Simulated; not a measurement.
Cm5+, 91 electrons, occupied as [Rn] 5f5. All-electron calculation, Dirac Kohn-Sham, LB94 model potential, spin-unpolarised, spherical densities, finite nucleus; open shells fill j = l - 1/2 first; Fermi nuclear charge, rms radius 5.8153 fm. Program: a radial shooting solver on a logarithmic mesh with Libxc functionals.

Normalised radial functions P(r) = r R(r) (large component), r in bohr:

```
   r/bohr * 5d3/2, o 6s1/2, + 6p1/2 (the largest magnitude, 1.3, reaches the edge; | marks zero, & curves that meet)
 0.001448                             & o
 0.002249                             *+ o
 0.003492                             *+ o
 0.005379                             * +o
 0.008351                             * &
  0.01297                             |& +
  0.01997                           o | * +
  0.03101                        o    |   &
  0.04777                          o  +       *
  0.07417                        +    |   o      *
   0.1152                         +   |     o*
   0.1774                     *   o   |    +
   0.2755              *       o      |     +
   0.4243                    +        |    *    o
   0.6588                       +     |    o                     *
    1.023         o                   |                + *
    1.576            o                |    *             +
    2.447                         o   *     +
    3.799                             &
```

5d3/2: eigenvalue -194.46 eV, 2 radial nodes at r = 0.144, 0.391 bohr, <r> = 0.783 bohr, 90 % of the charge inside 1.13 bohr. 6s1/2: eigenvalue -118.50 eV, 5 radial nodes at r = 0.0142, 0.0591, 0.152, 0.333, 0.713 bohr, <r> = 1.30 bohr, 90 % of the charge inside 1.84 bohr. 6p1/2: eigenvalue -96.581 eV, 4 radial nodes at r = 0.0485, 0.144, 0.333, 0.742 bohr, <r> = 1.42 bohr, 90 % of the charge inside 2.02 bohr.

Timing: the run behind this took 0.25 s of wall time on one thread (processor not recorded).
